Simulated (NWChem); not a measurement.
```
                      SMILES           formula  geometry optimised at
-  -------------------------  ----------------  ---------------------
A               CO[Si][SiH3]  CH6OSi2, singlet          PBE0/def2-SVP
B  [NH2][Zr]([Cl])([Cl])[Cl]          ZrNH2Cl3          PBE0/def2-SVP
C                 C=C(Cl)C=C            C4H5Cl          PBE0/def2-SVP
D                 CC1(Cl)CC1            C4H7Cl          PBE0/def2-SVP
```

**Question.** Rank by dipole moment, lowest first, as NWChem gives it at PBE/def2-SVP; def2 core potentials past Kr. Flexible species stand in one conformer each, which need not be the lowest.

**Answer.** C (1.22 D), D (1.70 D), A (2.04 D), B (3.04 D)
